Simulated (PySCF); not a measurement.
## MP2, SCS-MP2 and SOS-MP2 from spin components

System: C$_{7}$H$_{9}$O, charge +1, singlet, geometry from GFN2-xTB. Level: PySCF with MP2/6-31G*. Sums are taken with unrounded values, so a last digit can differ.

PySCF was given this input:
```python
from pyscf import gto, scf, mp

mol = gto.M(
    atom='''
C     2.68581111    0.47233117   -0.23426577
O     1.70989725    0.21900805    0.81386579
C     0.34471567    0.03250646    0.32907195
C     0.01222459   -1.19816702   -0.20327298
C    -1.28799653   -1.38978475   -0.64407141
C    -2.21537241   -0.36423910   -0.54765958
C    -1.85671093    0.86026071   -0.00676033
C    -0.56031393    1.07014763    0.43843242
H     3.66463036    0.55667222    0.23538758
H     2.67916004   -0.38406176   -0.90637054
H     2.44929023    1.37869168   -0.79224115
H     1.70573102    0.97635760    1.43676038
H     0.74141377   -1.99032729   -0.25934878
H    -1.57168239   -2.34338551   -1.05898733
H    -3.22491764   -0.52078929   -0.89251364
H    -2.58071358    1.65504338    0.07210182
H    -0.27623520    2.02140386    0.86543975
''',
    basis='6-31g*',
    charge=1,
    verbose=3,
)

mf = scf.RHF(mol)
mf.kernel()

pt = mp.MP2(mf)
pt.kernel()
print('E(MP2) = %.10f' % pt.e_tot)
```

It gave an SCF energy of -344.890675 Eh, a same-spin correlation energy of -0.281010 Eh and an opposite-spin one of -0.785189 Eh.

### Question
Work out the MP2, SCS-MP2 (6/5 and 1/3) and SOS-MP2 (1.3 and 0) correlation and total energies.

### Answer
MP2: -0.785189 + (-0.281010) = -1.066199 Eh, total -345.956875 Eh, as the program printed. SCS-MP2: 1.2 × (-0.785189) + (-0.281010)/3 = -1.035897 Eh, total -345.926572 Eh. SOS-MP2: 1.3 × (-0.785189) = -1.020746 Eh, total -345.911421 Eh. Opposite spins carry 74 % of the MP2 correlation; same-spin pairs are already kept apart by exchange.
